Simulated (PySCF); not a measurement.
**A survey of ¹⁹F NMR shifts**

PySCF calculation with structure optimised with GFN2-xTB and σ from GIAO-PBE0/pcSseg-1; relativity neglected, a single conformation, one averaged value for each set of equivalent atoms, no solvent.

Shieldings were converted by a linear fit to measured shifts: ¹⁹F (scatter 6.0 ppm rms, 7.0 ppm with the 5 outliers that the fit left out vs CFCl3, solution or neat liquid, with a term for F on sp3 carbon). A few per cent of atoms miss by over 2 rms, more outside the fitted compound classes.

Q: Give the ¹⁹F shifts of `FC(F)(F)C(F)(F)CO[SiH3]`.

A: 
| compound | environment | δ (ppm) |
| --- | --- | --- |
| [F:1][C:2]([F:3])([F:4])[C:5]([F:6])([F:7])[CH2:8][O:9][SiH3:10] | F1/3/4: fluorine of a CF3 group (×3) | -84.2 |
| [F:1][C:2]([F:3])([F:4])[C:5]([F:6])([F:7])[CH2:8][O:9][SiH3:10] | F6/7: fluorine of a CF2 group (×2) | -127.7 |

Q: Order these by ¹⁹F shift, lowest first.
A. C=CCC1(CF)C=C1
B. C#C/C(=C/F)CCC
C. C#C[SiH2]/C=C/C(F)(F)F

A: A (-220.1 ppm, fluorine on an sp3 carbon), B (-108.0 ppm, vinylic fluorine), C (-69.0 ppm, fluorine of a CF3 group).

Cost: 4 timed runs behind this (PBE0/pcSseg-1 NMR shielding; inputs of 14 to 17 atoms) needed 29 to 80 s of wall time each, on one thread of various Arm Neoverse and Intel Xeon processors (where recorded). Some hosts were shared with other jobs, which can slow a run.
